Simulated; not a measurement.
Reaction (formal exchange of groups at the Sn–C bond): `C[CH](F)[SnH2][F]` + CH₄ → `[CH3][SnH2][F]` + `CCF`

Program: an electronic-structure code. Geometries: PBE0-D4/def2-TZVP. ΔE: electronic, gas phase. CBS: MP2 limit from def2 TZ/QZ plus the TZ coupled-cluster correction, frozen cores. This one scheme is used for every species. Functionals use def2-TZVPP. Elements past krypton have def2 core potentials. For Sn outer-core shells are correlated without core-valence functions, which leaves a few kJ/mol of doubt a bond. One conformer a species, not always the lowest.

Is it downhill or uphill in electronic energy at CCSD(T)/CBS, and by how much? (Estimate.)

Computed: Downhill: ΔE = -0.22 eV.

What do these levels give: ωB97X-V, ωB97M-V, B2PLYP, r2SCAN, HF/def2-TZVPP, MP2/def2-TZVPP? (Best estimate.)

The program gave: ωB97X-V -0.21, ωB97M-V -0.20, B2PLYP -0.23, r2SCAN -0.18, HF/def2-TZVPP -0.37, MP2/def2-TZVPP -0.24 eV.

Largest T1 diagnostic among the species: 0.013.

The D4 term adds +0.06 eV with B3LYP and +0.03 eV with PBE0; it sums over pairs of atoms, weighted by their polarisabilities, and B3LYP, whose exchange is more repulsive, gets the larger term. From PBE to PBE0 (25 % exact exchange), in def2-TZVPP and without D4, ΔE moves by −0.06 eV.

B3LYP here is the variant with VWN-RPA as its local correlation; programs differ in this.

Wall-clock times of runs on species here (5 to 11 atoms): PBE0-D4/def2-TZVPP single point (4 runs), 0.25 to 3.4 s each; CCSD(T)/def2-TZVPP single point (4 runs), 0.55 s to 6.6 min each. They ran on 2 to 4 threads of Arm Neoverse V1 (where recorded). Some hosts were shared, and the program was a development build.
